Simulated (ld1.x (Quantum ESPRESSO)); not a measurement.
## PBEsol RRKJ dataset for ytterbium (Yb), fully relativistic all-electron reference.

ld1.x (Quantum ESPRESSO) 7.5 input, shortened:

```
&input
   title='Yb', zed=70., rel=2, dft='PBESOL', iswitch=3,
   config='[Xe] 4f14 5d0 6s2 6p0', rel_dist='average'
 /
 &inputp
   pseudotype=2, tm=.false., rho0=0.02, lloc=0,
   nlcc=.false.
 /
4
6P  2  1   0.00   0.00  2.95  2.95  0.0
5D  3  2   0.00   0.00  3.90  3.90  0.0
4F  4  3  14.00   0.00  0.70  0.70  0.0
6S  1  0   2.00   0.00  2.90  2.90  0.0
 &test
   configts(1)='4f14 5d0 6s2 6p0'
 /
```

Open shells are filled in proportion to 2j + 1 (rel_dist='average').

Task: Is a potential produced?

Result: No. ld1.x (Quantum ESPRESSO) 7.5 stopped with "compute_chi: n is too large": the Bessel-function wave could not be built (negative determinant in compute_phi), and the routine for χ then failed on it.

The run behind this lasted 0.41 s of wall time on one thread (processor not recorded).
